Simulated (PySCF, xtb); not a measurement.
In(H)2(Me)(PH3) (CH8InP), SMILES P.[CH3][InH2] (of its parts, which are bonded in the computed structure), neutral, multiplicity 1.

GFN2-xTB run with xtb at its own geometry gives an orbital gap of 4.20 eV and a dipole moment of 3.09 D.

Geometry optimised at B3LYP-D3(BJ)/def2-SVP. The structure was generated by enumeration; whether it is a known compound was not checked. The def2 effective core potentials stand for the cores of In; spin–orbit coupling is left out.

Task: What does HF/def2-TZVP run with PySCF give? (Estimate from the structure and the level; the computed values follow.)

Result: gap 11.56 eV (levels -9.71 and 1.85 eV), dipole 3.41 D.
